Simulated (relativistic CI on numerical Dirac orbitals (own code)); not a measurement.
## Inner-shell lines of Lv⁹⁵⁺

These numbers are calculated, not measured: Dirac-Coulomb-Breit CI, KLI orbitals optimised for each configuration, model QED (radiative potential, 1s self-energy scaled to tabulated hydrogen-like ionisation energies up to Z = 110 and extrapolated), unscaled Slater integrals (own radial code, finite nucleus).

Configuration list (outside the closed core 2s2 2p6 3s2 3p6): 1s²3d³, 1s3d³4p. Levels of other configurations are missing.

The table holds the strongest lines. The upper levels have an inner-shell vacancy. Auger decay, open to those above the ionisation limit, is not computed, and radiative decays to configurations outside the model are missing too. Absolute energies can be off by a few tenths of a per cent, so close lines can change order. LS names give the leading component, which can be well under half, for lower levels too. Brackets number the levels in order of energy.

```tsv
λ (Å)	Upper	Lower	A (s⁻¹)	gA (s⁻¹)
0.0591931	1s3d³4p ²I°13/2 [52]	1s²3d³ ²H11/2 [10]	3.89e+15	5.45e+16
0.0588035	1s3d³4p ²D°5/2 [140]	1s²3d³ ²D5/2 [7]	9.36e+15	5.61e+16
0.0588024	1s3d³4p ²F°7/2 [141]	1s²3d³ ²D5/2 [7]	9.70e+15	7.76e+16
0.0588022	1s3d³4p ²G°7/2 [130]	1s²3d³ ²G7/2 [5]	6.98e+15	5.58e+16
0.0588018	1s3d³4p ²H°9/2 [132]	1s²3d³ ²G7/2 [5]	8.86e+15	8.86e+16
0.0588017	1s3d³4p ²H°9/2 [128]	1s²3d³ ²H9/2 [4]	6.19e+15	6.19e+16
0.0588012	1s3d³4p ²I°11/2 [129]	1s²3d³ ²H9/2 [4]	8.68e+15	1.04e+17
0.0587981	1s3d³4p ²G°9/2 [170]	1s²3d³ ²H11/2 [10]	5.49e+15	5.49e+16
0.0587974	1s3d³4p ⁴D°7/2 [177]	1s²3d³ ⁴P5/2 [13]	9.80e+15	7.84e+16
0.0587972	1s3d³4p ⁴G°9/2 [153]	1s²3d³ ⁴F7/2 [8]	7.34e+15	7.34e+16
0.0587967	1s3d³4p ⁴G°11/2 [160]	1s²3d³ ⁴F9/2 [9]	4.93e+15	5.92e+16
0.0587965	1s3d³4p ²H°11/2 [175]	1s²3d³ ²H11/2 [10]	5.70e+15	6.84e+16
0.0587963	1s3d³4p ²G°9/2 [161]	1s²3d³ ⁴F9/2 [9]	5.69e+15	5.69e+16
0.0587957	1s3d³4p ²G°9/2 [196]	1s²3d³ ²F7/2 [14]	8.96e+15	8.96e+16
0.0587951	1s3d³4p ²I°13/2 [183]	1s²3d³ ²H11/2 [10]	8.95e+15	1.25e+17
0.0587947	1s3d³4p ²F°5/2 [209]	1s²3d³ ²D3/2 [16]	9.00e+15	5.40e+16
0.058791	1s3d³4p ⁴G°11/2 [214]	1s²3d³ ⁴F9/2 [17]	9.71e+15	1.16e+17
0.0587909	1s3d³4p ²D°5/2 [222]	1s²3d³ ²P3/2 [18]	9.32e+15	5.59e+16
0.0587908	1s3d³4p ²F°7/2 [229]	1s²3d³ ²D5/2 [19]	1.04e+16	8.31e+16
0.0587907	1s3d³4p ²G°9/2 [215]	1s²3d³ ⁴F9/2 [17]	9.93e+15	9.93e+16
```

The run behind this took 0.18 s of wall time on one thread (processor not recorded).
